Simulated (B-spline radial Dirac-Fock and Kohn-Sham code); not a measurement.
**Pu³⁸⁺: scattering cross sections and density moments**

System: Pu³⁸⁺, configuration [Kr] 4d10 4f10.

Input of the calculation (task.json; shells as n, l, electrons):

```json
{"items": [{
  "Z": 94,
  "q": 38,
  "cfg": [[1, 0, 2], [2, 0, 2], [2, 1, 6], [3, 0, 2], [3, 1, 6], [3, 2, 10], [4, 0, 2], [4, 1, 6], [4, 2, 10], [4, 3, 10]],
  "A": 244,
  "rrms": 5.8948,
  "do": ["scatter"],
  "s": [0.0, 0.08, 0.1, 0.11, 0.13, 0.16, 0.18, 0.21, 0.25, 0.29, 0.34, 0.4, 0.46, 0.54, 0.63, 0.73, 0.86, 1.0, 1.16, 1.36, 1.59, 1.85, 2.16],
  "pz": [0, 0.1, 0.2, 0.3, 0.4, 0.5, 0.6, 0.8, 1.0, 1.2, 1.4, 1.6, 1.8, 2.0, 2.5, 3.0, 4.0, 5.0, 7.0, 10.0, 15.0, 20.0, 30.0, 40.0, 60.0, 100.0],
  "hv_scatter": [8047.8, 10000, 17479.3, 30000, 50000, 100000, 200000, 500000]
}]}
```

Command: `python xray_run.py task.json out`

These are calculated numbers from a radial atomic solver; the model is relativistic Hartree-Fock (Dirac-Fock) wave functions, averaged over the configuration.

```
Sum of ⟨r⟩                          : 11.88 bohr
Sum of ⟨r²⟩                         : 3.694 bohr²
Sum of ⟨1/r⟩                        : 766.23 per bohr
Langevin diamagnetic susceptibility : -2.93 × 10⁻⁶ cm³/mol
Lamb shielding (α²/3)Σ⟨1/r⟩         : 13600 ppm
```

Coherent scattering is the Thomson cross section weighted by f₀², without anomalous dispersion; incoherent scattering is Klein-Nishina weighted by S. The Lamb formula is the non-relativistic shielding expression. Electron correlation is left out. A dash stands where the photon energy is too low for the approximation behind that column; near and below the binding energies the other columns are rough too.

```
hν (keV)  coherent (b)  incoherent (b)  incoherent per electron (b)
  8.0478          1725               –                            –
      10          1573               –                            –
 17.4793          1036           7.090                        0.127
      30         556.3           12.04                        0.215
      50         281.7           16.68                        0.298
     100         95.38           20.17                        0.360
     200         29.13           19.70                        0.352
     500         5.494           15.42                        0.275
```

Incoherent scattering overtakes coherent scattering between 200 and 500 keV.
